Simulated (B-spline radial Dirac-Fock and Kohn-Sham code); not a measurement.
**Form factor and incoherent scattering function of Re⁷³⁺**

System: Re⁷³⁺, 1s2.

These are calculated numbers from a radial atomic solver; the model is relativistic Hartree-Fock (Dirac-Fock) wave functions, averaged over the configuration. f₀ is the Fourier transform of the spherical electron density, S the Waller-Hartree incoherent function, and s = sin θ/λ.

```csv
s (Å⁻¹),f₀,S
0,2.000,0.000
0.06,2.000,0.000
0.07,2.000,0.000
0.09,2.000,0.000
0.11,2.000,0.000
0.14,2.000,0.000
0.18,2.000,0.000
0.22,2.000,0.001
0.28,1.999,0.001
0.35,1.999,0.002
0.43,1.999,0.002
0.54,1.998,0.004
0.68,1.997,0.006
0.85,1.995,0.009
1.06,1.993,0.015
1.32,1.989,0.023
1.66,1.982,0.036
2.07,1.972,0.055
2.59,1.957,0.085
3.24,1.933,0.131
4.04,1.898,0.199
5.06,1.844,0.300
6.32,1.765,0.443
```

f₀ starts at the number of electrons, 2. The sum of ⟨r²⟩ over the electrons is 0.0008847 bohr².
